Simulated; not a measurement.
Two isomers of C7H12O2: A = `CCC(C(C)=O)C(C)=O`, B = `C=CC(=O)OCCCC`.

Computed with an electronic-structure code on PBE0-D4/def2-TZVP structures; ΔE is electronic, products minus reactants. CCSD(T)/CBS is the MP2 limit (def2-TZVPP, def2-QZVPP) plus CCSD(T) − MP2 in def2-TZVPP, frozen cores. DFT in def2-TZVPP. B3LYP here is the variant with VWN-RPA as its local correlation; programs differ in this. One conformer a species, not always the lowest.

(1) Which is lower in electronic energy at CCSD(T)/CBS, and by how much? (An estimate is asked.)

(2) Give E(B) − E(A) in kJ/mol with B3LYP, B3LYP-D4, CCSD/def2-TZVPP, CCSD(T)/def2-TZVPP, ωB97M-V, PBE-D4, r2SCAN-D4. (Estimate.)

Largest T1 diagnostic: 0.014.

## Answers

(1) Computed: A, by 30.9 kJ/mol.

(2) The calculation gave: B3LYP 20.9, B3LYP-D4 29.3, CCSD/def2-TZVPP 30.9, CCSD(T)/def2-TZVPP 31.8, ωB97M-V 33.7, PBE-D4 35.9, r2SCAN-D4 33.6. None reverses the order clearly.

In def2-TZVPP, CCSD(T) changes the Hartree–Fock value by +12.6 kJ/mol (the triples alone add +0.9 kJ/mol) and MP2 changes it by +18.5 kJ/mol. At CCSD(T), def2-SVP lies +4.3 kJ/mol from the extrapolated value and def2-TZVPP +0.9 kJ/mol.

Wall-clock times of runs on species here (21 atoms): wB97M-V/def2-TZVPP single point (2 runs), 5.5 to 14 s each; PBE0-D4/def2-TZVP relaxation (2 runs), 37 to 57 s each. They ran on one NVIDIA H100 GPU, with 5 threads of AMD EPYC 7R13. The hosts and some GPUs were shared with other jobs. The program was a development build.
